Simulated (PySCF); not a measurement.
Structure problem from calculated spectra and properties.

Formula: C6H9N.

| Item | Value |
| --- | --- |
| Dipole | 4.38 D [B97-2/pcSseg-2] |
| 1H NMR | chemical shifts (computed TMS as zero) by class: 2.75 (1 H), 2.02 (2 H), 1.88 (2 H), 1.81 (2 H), 1.57 (2 H) ppm [GIAO B97-2/pcSseg-2] |
| Rotational structure | rotational constants A, B, C: 5.174, 2.013, 1.762 GHz [PBE0-D3(BJ)/def2-TZVP] |
| NMR, other nuclei | isotropic shieldings of nuclei other than C and H, by class: -22 (1 N) ppm [GIAO B97-2/pcSseg-2] |
| 13C NMR | chemical shifts (computed TMS as zero) by class: 130.5 (1 C), 36.2 (2 C), 31.3 (2 C), 29.1 (1 C) ppm [GIAO B97-2/pcSseg-2] |

Gas-phase values; electronic properties from PySCF, density fitting. Levels stand in brackets. Geometry: PBE0-D3(BJ)/def2-TZVP, one conformer, isolated molecule. NMR classes are plain means over equivalent atoms (diastereotopic ones count apart unless rotation or inversion swaps them), as if these changed places fast.

Question: Propose a structure and show how it fits.

Answer: Numbering: `[N:1]#[C:2][CH:3]1[CH2:4][CH2:5][CH2:6][CH2:7]1`. Its formula, C6H9N, gives 3 degrees of unsaturation: 1 ring and 2 π bonds in the structure found. 6 carbons fall into 4 classes; from least to most shielded: nitrile carbon [C2] (130.5 ppm), ring CH2 carbon [C4/C7] (36.2 ppm, 2 C, up to 3.0 ppm apart in this geometry), ring CH2 carbon [C5/C6] (31.3 ppm, 2 C), sp3 carbon next to a nitrile [C3] (29.1 ppm). Hydrogen classes from least to most shielded: 1 H on an sp3 carbon next to a nitrile, C3 (2.75 ppm), 2 H on 2 ring CH2 carbons, C4/C7 (2.02 ppm), 2 H on 2 ring CH2 carbons, C4/C7 (1.88 ppm, a mean of values up to 0.5 ppm apart in this geometry), 2 H on 2 ring CH2 carbons, C5/C6 (1.81 ppm), 2 H on 2 ring CH2 carbons, C5/C6 (1.57 ppm). The other shieldings belong to: -22 ppm, nitrile nitrogen [N1]. The optimised geometry has point group C1 and is an asymmetric top. Structure: `N#CC1CCCC1`. Computed isomers that give other values at the same levels: `Cc1ccc(C)[nH]1` (13C chemical shifts (computed TMS as zero) by class: 131.3 (2 C), 113.0 (2 C), 15.3 (2 C) ppm). The assignments are read from this structure; whether some other isomer fits the data as well wasn't checked.

Wall times with 16 atoms in the input: B97-2/pcSseg-2 NMR shielding (2 runs), 42 to 64 s each; PBE0-D3(BJ)/def2-TZVP geometry optimisation, 3.4 min. They ran on one thread of AMD EPYC 9R45 or Arm Neoverse V1. The times give a sense of scale, and aren't a controlled comparison. The hosts were shared with other jobs.
